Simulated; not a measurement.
A made-up structure of C2H3NSi, singlet:

C1  (-0.978, 0.902, -0.223)
Si2  (0.394, -0.067, -0.434)
C3  (0.917, -1.225, 0.877)
N4  (1.265, -1.962, 1.692)
H5  (-1.307, 1.597, -0.987)
H6  (1.216, -2.370, 2.626)
H7  (1.283, -0.109, -1.605)
(Å)

It is relaxed with PBE-D4/def2-SVP and then PBE0-D4/def2-TZVP. Atoms count as bonded within 1.22 times the sum of their covalent radii (H–H: 0.88 Å). The end point is not checked to be a true minimum.

Task: Does its bonding change? (Judge from chemistry; the calculation decides.)

Result: Computed: Yes. Formed: C1–C3; broken: Si2–C3.

Where it ends: The first stage lowers the energy by 3.31 eV in 39 steps. It ends as C₂H₃NSi ([NH][C][CH][SiH]):
```xyz
7
angstrom
C 0.0917 -0.1758 -0.0972
Si 1.5541 -0.2273 -1.2316
C 0.1618 -0.9039 1.0037
N 0.2318 -1.6730 1.9264
H -0.8086 0.4106 -0.2510
H 0.6246 -1.4174 2.8232
H 0.9348 0.7526 -2.2279
```

Labels in which every atom is bracketed show which atoms are joined, not bond orders.

For scale, one of the runs: PBE0-D4/def2-TZVP relaxation, 148 basis functions, launched by `dft run in.yaml --threads 2 --pin off --events-out ev --progress --plain --max-ram 4352MiB`. The run took about 22 s on 2 CPU threads of an Intel Xeon 6975P-C (shared host).
